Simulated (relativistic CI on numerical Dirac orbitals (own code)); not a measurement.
## Db LV: q coefficients and field-shift factors

These numbers are calculated, not measured: Dirac-Coulomb-Breit CI, separate exchange-only KLI orbitals for each configuration, derivatives by finite differences, unscaled Slater integrals, QED left out (own radial code, finite nucleus).

Configurations in the expansion (outside the closed core [Ar] 3d10 4p6 4d10): 4s2 4f5, 4s2 4f4 5s, 4s2 4f3 5s2, 4s 4f4 5s2, 4f5 5s2. Levels of other configurations are missing.

With x = (α/α₀)² − 1 an excitation energy changes as ω = ω₀ + qx; K = 2q/ω₀ is the relative enhancement. Terms are leading LS components, so labels can repeat. The field-shift factor is F = δν/δ⟨r²⟩ for the transition from the lowest level.

Lowest level 4s2 4f5 4G°_5/2.

| Level | ω₀ (cm⁻¹) | q (cm⁻¹) | K | F (GHz/fm²) |
| --- | --- | --- | --- | --- |
| 4s2 4f5 6H°_7/2 | 199273 | 225900 | 2.27 | 51.5 |
| 4s2 4f5 6H°_5/2 | 213507 | 224200 | 2.1 | 51.8 |
| 4s2 4f5 4F°_3/2 | 221685 | 223700 | 2.02 | 52.1 |
| 4s2 4f5 4D°_1/2 | 241085 | 228600 | 1.9 | 54 |
| 4s2 4f5 2L°_15/2 | 245315 | 211000 | 1.72 | 51.7 |
| 4s2 4f5 2H°_9/2 | 256284 | 231100 | 1.8 | 55.5 |
| 4s2 4f5 4I°_11/2 | 269706 | 224700 | 1.67 | 55 |
| 4s2 4f5 2K°_13/2 | 275955 | 223800 | 1.62 | 55.3 |
| 4s2 4f5 2G°_7/2 | 294031 | 246400 | 1.68 | 60 |
| 4s2 4f5 2G°_9/2 | 320132 | 243300 | 1.52 | 60.7 |
| 4s2 4f5 2D°_5/2 | 340131 | 235600 | 1.39 | 60 |
| 4s2 4f5 2H°_11/2 | 351440 | 242800 | 1.38 | 62.2 |
| 4s2 4f5 4P°_3/2 | 363707 | 227400 | 1.25 | 59.6 |
| 4s2 4f5 6H°_9/2 | 433367 | 434000 | 2 | 101 |
| 4s2 4f5 6F°_5/2 | 444608 | 447100 | 2.01 | 104 |
| 4s2 4f5 4M°_15/2 | 450786 | 440100 | 1.95 | 104 |
| 4s2 4f5 4F°_3/2 | 457188 | 448600 | 1.96 | 105 |
| 4s2 4f5 6H°_11/2 | 457516 | 449000 | 1.96 | 106 |
| 4s2 4f5 6F°_7/2 | 458473 | 422700 | 1.84 | 100 |
| 4s2 4f5 2P°_1/2 | 462057 | 439300 | 1.9 | 104 |
| 4s2 4f5 4D°_7/2 | 464641 | 261800 | 1.13 | 70.8 |
| 4s2 4f5 4L°_13/2 | 464870 | 448200 | 1.93 | 106 |
| 4s2 4f5 4M°_17/2 | 467769 | 433200 | 1.85 | 104 |

At this charge energies of transitions that change n are usually good to better than 1 %, and those within a shell (Δn = 0) to a few per cent.
